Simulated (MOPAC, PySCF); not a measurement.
[Y(OH)3], neutral singlet in the gas phase. 

Cartesian coordinates (Å):
```xyz
7

Y      0.0289     0.1033    -0.1305
O      1.9701     0.3313    -0.6909
H      2.8847     0.4392    -0.9549
O     -1.0762    -1.4257    -0.8891
H     -1.5980    -2.1456    -1.2459
O     -0.8069     1.4064     1.1877
H     -1.1991     2.0215     1.8087
```
Charge 0, multiplicity 1.

All levels are single points at this geometry (r2SCAN-D4/def2-SVP); Pople sets use spherical d functions. Orbital energies aren't observables, and empty levels follow the basis.

B3LYP/6-31G* (LANL2DZ on Y) in PySCF gives gap (eV) = 5.52.

Estimate the gap (eV) from each of these levels: B3LYP-D3(BJ)/def2-TZVP in PySCF; PBE-D3(BJ)/def2-TZVP in PySCF; TPSSh-D3(BJ)/def2-TZVP in PySCF; B3LYP/6-311+G** (LANL2DZ on Y) in PySCF; B3LYP/LANL2DZ in PySCF; BP86/6-31G* (LANL2DZ on Y) in PySCF; M06-2X/6-31G* (LANL2DZ on Y) in PySCF; PBE/6-31G* (LANL2DZ on Y) in PySCF; SVWN5/6-31G* (LANL2DZ on Y) in PySCF; HF/6-31G* (LANL2DZ on Y) in PySCF; PM6 in MOPAC; PM7 in MOPAC.


```
level                                    gap (eV)
---------------------------------------  --------
B3LYP-D3(BJ)/def2-TZVP in PySCF              5.91
PBE-D3(BJ)/def2-TZVP in PySCF                4.12
TPSSh-D3(BJ)/def2-TZVP in PySCF              5.39
B3LYP/6-311+G** (LANL2DZ on Y) in PySCF      5.82
B3LYP/LANL2DZ in PySCF                       5.67
BP86/6-31G* (LANL2DZ on Y) in PySCF          3.92
M06-2X/6-31G* (LANL2DZ on Y) in PySCF        8.44
PBE/6-31G* (LANL2DZ on Y) in PySCF           3.77
SVWN5/6-31G* (LANL2DZ on Y) in PySCF         3.76
HF/6-31G* (LANL2DZ on Y) in PySCF           12.92
PM6 in MOPAC                                10.25
PM7 in MOPAC                                12.89
```
